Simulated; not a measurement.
Harmonic frequencies (cm⁻¹) at PBE0-D4/def2-TZVP from the program: 42, 113, 126, 177, 200, 224, 418, 450, 689, 714, 720, 729, 976, 986, 1352, 1468, 1475, 2176, 3068, 3160, 3168.

Each molecule was computed in one conformer, which needn't be the lowest.

(1) Which molecule is it?
A. `C[O][GeH2][C]#N`
B. `C[S][GeH]([F])[Cl]`
C. `[CH3][Ge]([F])([F])[F]`
D. `[OH][GeH]([F])[GeH3]`

Results:

(1) B.

Wall times of runs on species here: PBE0-D4/def2-TZVP vibrational analysis (4 runs), 41 s to 2.3 min each. They ran on 4 threads of AMD EPYC 9R45 or Arm Neoverse V2 (where recorded). Some shared hosts; development build.
